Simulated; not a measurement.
The numbers below are computed, except where a source is named.
Species: the tantalum ion Ta3+. Configuration: [Xe] 4f14 5d2.

Level of theory: Dirac Kohn-Sham, PBE, spin-unpolarised, spherical densities, point nucleus; open shells fill j = l - 1/2 first (a radial shooting solver on a logarithmic mesh with Libxc functionals).

Energy parts (hartree):
| part | energy |
|---|---|
| total | -15624.2031 |
| kinetic | 17543.6823 |
| electron-nucleus | -38901.7122 |
| Hartree | 6050.4327 |
| exchange-correlation | -316.6060 |

Orbitals (lengths in bohr, moments of r in powers of bohr; r(90%) holds 90 % of the orbital's charge):
| orbital | occ. | eigenvalue (hartree) | <r^2> | r(90%) |
|---|---|---|---|---|
| 1s1/2 | 2 | -2473.506 | 0.0004785 | 0.0340 |
| 2s1/2 | 2 | -425.5340 | 0.007315 | 0.122 |
| 2p1/2 | 2 | -406.6787 | 0.005233 | 0.108 |
| 2p3/2 | 4 | -359.9952 | 0.006436 | 0.118 |
| 3s1/2 | 2 | -98.26564 | 0.04785 | 0.300 |
| 3p1/2 | 2 | -89.89679 | 0.04397 | 0.292 |
| 3p3/2 | 4 | -79.84629 | 0.05060 | 0.312 |
| 3d3/2 | 4 | -65.73766 | 0.03932 | 0.285 |
| 3d5/2 | 6 | -63.54884 | 0.04114 | 0.291 |
| 4s1/2 | 2 | -20.84997 | 0.2377 | 0.659 |
| 4p1/2 | 2 | -17.40142 | 0.2458 | 0.676 |
| 4p3/2 | 4 | -15.08767 | 0.2818 | 0.724 |
| 4d3/2 | 4 | -9.42694 | 0.3096 | 0.775 |
| 4d5/2 | 6 | -9.00197 | 0.3233 | 0.792 |
| 4f5/2 | 6 | -1.96976 | 0.5065 | 1.06 |
| 4f7/2 | 8 | -1.89681 | 0.5247 | 1.08 |
| 5s1/2 | 2 | -3.69676 | 1.353 | 1.58 |
| 5p1/2 | 2 | -2.69357 | 1.657 | 1.76 |
| 5p3/2 | 4 | -2.36607 | 1.940 | 1.91 |
| 5d3/2 | 2 | -1.08220 | 3.842 | 2.77 |
| 5d5/2 | 0 | -1.05222 | 4.039 | 2.84 |
| 6s1/2 | 0 | -0.99519 | 8.108 | 3.84 |
| 6p1/2 | 0 | -0.77130 | 10.86 | 4.45 |
| 6p3/2 | 0 | -0.72252 | 12.18 | 4.70 |

The highest occupied level is 5d3/2 at -29.448 eV. The density falls to 0.001 e/bohr^3 at r = 3.38 bohr.

Time and hardware: the run behind this took 0.19 s of wall time on one thread of Arm Neoverse V2. The host was shared, so the time is rough.
